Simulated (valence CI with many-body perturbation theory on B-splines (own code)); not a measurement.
## E1 line list for Rf90+

Calculated by relativistic CI+MBPT: four valence electrons over a frozen Dirac-Fock core [Ne], radial functions for each j: 11 s, 11 p, 10 d, 8 f, 5 g, 2 h, with the one-electron correlation potential Σ1, the two-electron term Σ2, the three-electron term Σ3, Breit, model QED; selected CI, second order for the rest, scaled by the run's own slope (own B-spline code, finite nucleus).

No measured spectrum was set against this ion. As an estimate, large intervals hold to a few tenths of a per cent, small ones and those within an open d or f shell to about a per cent. Among the levels kept, up to 670 cm⁻¹ of a level comes from second order outside the variational space, and about a tenth of that is noise between levels of different J, which matters for small intervals.

Lines 201 to 250 of 494 in falling wavelength, among levels below 7257.8 eV, chosen from the strongest by gf and those to the six lowest levels. Wavelengths and rates use the calculated energies. Electric multipoles are in the length gauge, E1 and E2 with the static RPA response of the core. Weak lines are less certain than strong ones. Lines between different terms over intervals too small for the method are left out, as are lines whose strength nearly cancels. Where a level lies close to another of its J and parity, the split of strength between their lines is uncertain. The highest levels of a list are the least certain.

Levels are named by their leading jj configuration (3d3/2^4 stands for four electrons in 3d with j = 3/2), which in mixed levels can hold well under half, so a name can repeat and another be missing. Letters in brackets count levels of one name in rising energy.

| λ vac (Å) | Upper | Lower | A (s⁻¹) | S (a.u.) |
| --- | --- | --- | --- | --- |
| 5.433 | (3s 3p3/2 3d3/2^2) J=3 [b] | (3s 3p1/2 3p3/2 3d3/2) J=2 [e] | 4.53e+13 | 2.51e-02 |
| 5.433 | (3s 3p3/2^2 3d3/2) J=1 [b] | (3s^2 3p3/2 3d3/2) J=0 | 1.53e+13 | 3.62e-03 |
| 5.432 | (3s 3p1/2 3p3/2 3d3/2) J=2 [b] | (3s^2 3p1/2 3d3/2) J=2 | 1.02e+12 | 4.03e-04 |
| 5.432 | (3s 3p3/2^2 3d3/2) J=2 [a] | (3s 3p1/2 3p3/2^2) J=2 [b] | 2.29e+13 | 9.05e-03 |
| 5.432 | (3s 3p3/2^2 3d5/2) J=2 [a] | (3s^2 3p3/2 3d5/2) J=3 | 1.34e+13 | 5.31e-03 |
| 5.431 | (3s 3p1/2 3p3/2 3d3/2) J=2 [e] | (3s^2 3p1/2 3d3/2) J=1 | 2.52e+13 | 9.95e-03 |
| 5.430 | (3s 3p3/2^2 3d5/2) J=3 [b] | (3s^2 3p3/2 3d5/2) J=3 | 3.39e+12 | 1.88e-03 |
| 5.430 | (3s 3p3/2 3d3/2^2) J=2 [d] | (3s 3p1/2 3p3/2 3d3/2) J=2 [f] | 2.59e+13 | 1.02e-02 |
| 5.430 | (3s 3p3/2 3d3/2^2) J=1 [b] | (3s 3p1/2 3p3/2 3d3/2) J=2 [f] | 1.82e+13 | 4.31e-03 |
| 5.429 | (3p1/2 3p3/2^3) J=1 | (3s 3p1/2 3p3/2^2) J=1 [b] | 1.61e+13 | 3.81e-03 |
| 5.429 | (3s 3p3/2 3d3/2^2) J=2 [b] | (3s 3p1/2 3p3/2 3d3/2) J=1 [d] | 8.75e+12 | 3.46e-03 |
| 5.429 | (3p1/2^2 3p3/2 3d5/2) J=2 | (3s 3p1/2^2 3d5/2) J=2 | 9.15e+12 | 3.61e-03 |
| 5.429 | (3s 3p3/2^2 3d5/2) J=1 [a] | (3s^2 3p3/2 3d5/2) J=2 | 3.77e+13 | 8.93e-03 |
| 5.424 | (3s 3p3/2^2 3d5/2) J=3 [a] | (3s^2 3p3/2 3d5/2) J=2 | 3.20e+13 | 1.76e-02 |
| 5.421 | (3s 3p3/2 3d3/2^2) J=3 [a] | (3s 3p1/2 3p3/2 3d3/2) J=2 [d] | 4.33e+12 | 2.38e-03 |
| 5.421 | (3s 3p1/2 3p3/2 3d3/2) J=2 [b] | (3s 3p1/2^2 3p3/2) J=1 | 1.47e+13 | 5.76e-03 |
| 5.420 | (3p1/2 3p3/2 3d3/2^2) J=1 | (3p1/2^2 3p3/2 3d3/2) J=1 | 7.45e+12 | 1.76e-03 |
| 5.417 | (3s 3p3/2^2 3d5/2) J=2 [b] | (3s^2 3p3/2 3d5/2) J=1 | 3.03e+13 | 1.19e-02 |
| 5.417 | (3p1/2 3p3/2 3d3/2^2) J=2 | (3s 3p1/2 3d3/2^2) J=3 | 4.47e+12 | 1.75e-03 |
| 5.415 | (3s 3p1/2 3p3/2 3d3/2) J=3 [a] | (3s 3p1/2^2 3p3/2) J=2 | 1.17e+12 | 6.44e-04 |
| 5.415 | (3p1/2 3p3/2^2 3d3/2) J=1 [b] | (3s 3p1/2 3p3/2 3d3/2) J=2 [e] | 2.10e+13 | 4.95e-03 |
| 5.414 | (3s 3p1/2 3p3/2 3d5/2) J=4 [c] | (3s^2 3p1/2 3d5/2) J=3 | 1.86e+13 | 1.31e-02 |
| 5.414 | (3s 3p3/2^2 3d3/2) J=1 [a] | (3s 3p1/2 3p3/2^2) J=1 [a] | 1.20e+13 | 2.81e-03 |
| 5.413 | (3s 3p3/2^2 3d5/2) J=4 [b] | (3s^2 3p3/2 3d5/2) J=3 | 3.38e+13 | 2.38e-02 |
| 5.413 | (3s 3p1/2 3p3/2 3d3/2) J=1 [d] | (3s^2 3p1/2 3d3/2) J=1 | 8.95e+12 | 2.10e-03 |
| 5.412 | (3s 3p3/2 3d3/2^2) J=2 [a] | (3s 3p1/2 3p3/2 3d3/2) J=1 [b] | 6.00e+12 | 2.35e-03 |
| 5.412 | (3s 3p1/2 3p3/2^2) J=0 | (3s^2 3p1/2 3p3/2) J=1 | 1.17e+13 | 9.15e-04 |
| 5.411 | (3s 3p1/2 3p3/2 3d5/2) J=3 [c] | (3s^2 3p1/2 3d5/2) J=2 | 3.09e+13 | 1.69e-02 |
| 5.410 | (3s 3p3/2 3d3/2^2) J=3 [c] | (3s 3p1/2 3p3/2 3d3/2) J=2 [f] | 1.57e+14 | 8.60e-02 |
| 5.406 | (3s 3p3/2^3) J=2 | (3s^2 3p3/2^2) J=2 | 5.97e+13 | 2.33e-02 |
| 5.405 | (3s 3p1/2 3d3/2 3d5/2) J=4 [b] | (3s 3p1/2^2 3d5/2) J=3 | 4.45e+12 | 3.12e-03 |
| 5.402 | (3p1/2 3p3/2 3d3/2^2) J=1 | (3p1/2^2 3p3/2 3d3/2) J=2 | 1.85e+13 | 4.32e-03 |
| 5.401 | (3s 3p3/2 3d3/2^2) J=1 [c] | (3s^2 3d3/2^2) J=0 [b] | 1.10e+14 | 2.56e-02 |
| 5.401 | (3s 3p3/2^2 3d3/2) J=1 [a] | (3s 3p1/2 3p3/2^2) J=2 [b] | 1.43e+13 | 3.33e-03 |
| 5.399 | (3p1/2 3p3/2^2 3d3/2) J=3 | (3s 3p1/2 3p3/2 3d3/2) J=2 [c] | 3.61e+13 | 1.96e-02 |
| 5.398 | (3s 3p1/2 3p3/2^2) J=2 [b] | (3s^2 3p1/2 3p3/2) J=2 | 2.10e+13 | 8.15e-03 |
| 5.396 | (3p1/2 3p3/2^2 3d3/2) J=1 [c] | (3s 3p1/2 3p3/2 3d3/2) J=1 [d] | 1.73e+13 | 4.03e-03 |
| 5.396 | (3s 3p1/2 3p3/2 3d3/2) J=2 [c] | (3s^2 3p1/2 3d3/2) J=2 | 1.67e+13 | 6.49e-03 |
| 5.396 | (3s 3p3/2^2 3d3/2) J=3 [b] | (3s^2 3p3/2 3d3/2) J=2 | 6.10e+13 | 3.31e-02 |
| 5.394 | (3s 3p1/2 3p3/2 3d5/2) J=1 [b] | (3s^2 3p1/2 3d5/2) J=2 | 1.40e+13 | 3.26e-03 |
| 5.393 | (3p1/2^2 3p3/2 3d5/2) J=3 | (3s 3p1/2^2 3d5/2) J=2 | 5.09e+12 | 2.76e-03 |
| 5.391 | (3p1/2 3p3/2^2 3d3/2) J=2 [b] | (3s 3p1/2 3p3/2 3d3/2) J=1 [c] | 2.83e+13 | 1.09e-02 |
| 5.388 | (3s 3p1/2^2 3p3/2) J=1 | (3s^2 3p1/2^2) J=0 | 9.09e+12 | 2.11e-03 |
| 5.387 | (3p1/2 3p3/2^2 3d3/2) J=2 [b] | (3s 3p1/2 3p3/2 3d3/2) J=3 [c] | 2.24e+13 | 8.63e-03 |
| 5.386 | (3p1/2 3p3/2 3d3/2^2) J=3 | (3p1/2^2 3p3/2 3d3/2) J=2 | 2.95e+13 | 1.60e-02 |
| 5.385 | (3s 3p1/2 3p3/2^2) J=1 [a] | (3s^2 3p1/2 3p3/2) J=2 | 7.13e+10 | 1.65e-05 |
| 5.384 | (3s 3p1/2 3p3/2 3d3/2) J=2 [c] | (3s 3p1/2^2 3p3/2) J=1 | 4.05e+12 | 1.56e-03 |
| 5.383 | (3s 3p3/2^2 3d5/2) J=3 [c] | (3s^2 3p3/2 3d5/2) J=3 | 5.34e+13 | 2.88e-02 |
| 5.380 | (3p1/2 3p3/2 3d3/2^2) J=3 | (3s 3p1/2 3d3/2^2) J=3 | 2.84e+13 | 1.53e-02 |
| 5.380 | (3s 3p3/2^2 3d3/2) J=0 | (3s^2 3p3/2 3d3/2) J=1 | 3.36e+13 | 2.58e-03 |

Timing: the calculation behind this took 1.9 min on one thread of Arm Neoverse V2. The host was shared with other jobs.
